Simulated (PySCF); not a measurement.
C$_{3}$H$_{9}$O$_{2}$Si (SMILES CO[Si](C)(C)[O]), doublet, geometry from GFN2-xTB.

The PySCF input:
```python
from pyscf import gto, scf, cc

mol = gto.M(
    atom='''
C     2.36802274   -0.21500238   -0.16436623
O     1.04859943   -0.27066974   -0.60335471
Si   -0.29327736    0.10673374    0.25741138
C    -1.22702195    1.24350352   -1.03720649
C    -1.40459677   -1.46119601   -0.12578853
O    -0.24259776    0.59049239    1.70200510
H     2.42594266    0.14747049    0.86237351
H     2.80578494   -1.21518965   -0.22091133
H     2.93340672    0.45349906   -0.81888214
H    -2.25829570    1.32252498   -0.72879304
H    -1.14605724    0.83583175   -2.03400514
H    -0.74423736    2.20825769   -0.97617609
H    -1.03542597   -2.24284323    0.52255038
H    -2.42482755   -1.21710212    0.12804338
H    -1.31684492   -1.74913359   -1.16299457
''',
    basis='sto-3g',
    spin=1,
    verbose=4,
)

mf = scf.UHF(mol)
mf.kernel()

mycc = cc.CCSD(mf, frozen=9)
mycc.kernel()
et = mycc.ccsd_t()
print('E(CCSD(T)) = %.10f' % (mycc.e_tot + et))
```

Question: What does this run give for the SCF-reference dipole moment, coupled-cluster correlation energy (without the perturbative part), nuclear repulsion energy, number of basis functions, SCF-reference HOMO energy?

Answer: 
```yaml
SCF-reference dipole moment: 1.07 D
coupled-cluster correlation energy (without the perturbative part): -0.3128 Eh
nuclear_repulsion_energy: 323.6245 Eh
number_of_basis_functions: 43
SCF-reference HOMO energy: -7.73 eV
```

These values belong to the state on which the SCF converged, which isn't shown to be the lowest.
